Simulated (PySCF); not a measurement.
Es⁷⁸⁺: ionisation energy

Es⁷⁸⁺ [Ar] 3d3 (4F) → Es⁷⁹⁺ [Ar] 3d2 (3F), as a difference of total energies. Computed with PySCF 2.14 in an even-tempered Gaussian basis (16 s from 27 bohr⁻², ratio 2.5; 13 p from 36 bohr⁻², ratio 2.5; 7 d from 36 bohr⁻², ratio 2.5; 4 f from 130 bohr⁻², ratio 2.7; 3 g from 190 bohr⁻², ratio 2.7), with scalar relativity by spin-free X2C-1e. Correlated levels: outer shells: [Ne] frozen; virtual orbitals above 40 to 60 times the deepest correlated orbital energy dropped. The calculations carry no spin-orbit coupling.

```json
{"method": "UHF", "ionisation energy (eV)": "10450.3"}
{"method": "LDA", "ionisation energy (eV)": "10446.8"}
{"method": "PBE", "ionisation energy (eV)": "10447.7"}
{"method": "PBE0", "ionisation energy (eV)": "10448.8"}
{"method": "r2SCAN", "ionisation energy (eV)": "10451.4"}
{"method": "TPSS", "ionisation energy (eV)": "10444.9"}
{"method": "PBEsol", "ionisation energy (eV)": "10446.9"}
{"method": "MP2 (outer shells)", "ionisation energy (eV)": "10450.4"}
{"method": "SCS-MP2 (outer shells)", "ionisation energy (eV)": "10450.1"}
```

Spin-orbit coupling is strong in these open shells (close to jj coupling). The scalar numbers leave it out and a first-order estimate fails, so it can dominate the gap to the real levels.

Breit and QED terms and the two-electron picture change are absent.

For comparison: 10590 ± 120 eV (theoretical estimate listed by NIST; NIST Atomic Spectra Database, ionization energies).
